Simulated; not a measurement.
A geometry optimisation was started from the structure below. W(O)3 (intended: bonds W1–O2, W1–O3, W1–O4), positions of W1 and O4 exchanged.

```xyz
4

W     -1.0252     1.1843    -0.7384
O      1.5514    -0.3503    -0.6851
O     -0.5262    -0.8340     1.4235
O      0.0000     0.0000     0.0000
```
Charge 0, spin multiplicity 3.

Method: B3LYP (VWN5)/def2-TZVP with def2 ECPs, unrestricted.

After 19 energy evaluations the energy has fallen by 991.4 kJ/mol and it rearranges. Against the start: Newly counted as bonds: W1–O2 (3.00 → 1.70 Å), W1–O3 (3.00 → 1.91 Å), O3–O4 (1.73 → 1.45 Å). The end point (Cs): minimum.

Final geometry:
```xyz
4

W      0.1037     0.6373    -0.3349
O      1.0323     0.0363    -1.6315
O     -1.1749    -0.4408     0.5971
O      0.0389    -0.2328     1.3693
```

Another start of this set ends 233.2 kJ/mol lower at this level (the intended structure, bonds W1–O2, W1–O3, W1–O4; Cs). At the end point <S²> = 2.02. The run left the plane of its flat start without a push: numerical noise or an electronic solution of lower symmetry broke it. Spin–orbit coupling is left out, which matters for heavy atoms. The multiplicity was held at 3; other spin states were not compared, and one may lie lower. Bonds are judged by distance (1.2 times the sum of covalent radii, 1.32 for bridging hydrogen, 1.5 where pieces are held stiffly; atoms across a flat four-ring of two O, N, S or halogen bridges, and doubly bridged s-block atoms, are not joined).
